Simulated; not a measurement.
Ce+, configuration [Xe] 4f1 5d1 5f1 (not the ground configuration). All-electron calculation, Dirac Kohn-Sham, exchange-only PBE, spin-unpolarised, spherical densities, point nucleus; open shells fill j = l - 1/2 first. Program: a radial shooting solver on a logarithmic mesh with Libxc functionals.

Spin-orbit splittings of the eigenvalues, e(l+1/2) - e(l-1/2), with zeta = 2 splitting/(2l+1) and mean radii in bohr:

shell,occ.,splitting (eV),zeta (eV),<r> j=l-1/2,<r> j=l+1/2
2p,6,446.7,297.8,0.08794,0.09415
3p,6,87.76,58.51,0.2681,0.2803
3d,10,18.85,7.539,0.2514,0.2552
4p,6,18.86,12.57,0.6562,0.6835
4d,10,3.303,1.321,0.7390,0.7487
4f,1,0.3325,0.09500,1.091,1.103
5p,6,2.766,1.844,1.699,1.780
5d,1,0.2393,0.09573,2.630,2.674
5f,1,0.002517,0.0007190,8.698,8.714
6p,0,0.3422,0.2281,4.629,4.813
6d,0,0.03328,0.01331,7.596,7.668

Cost: the calculation behind this took 0.27 s of wall time on one thread (processor not recorded).
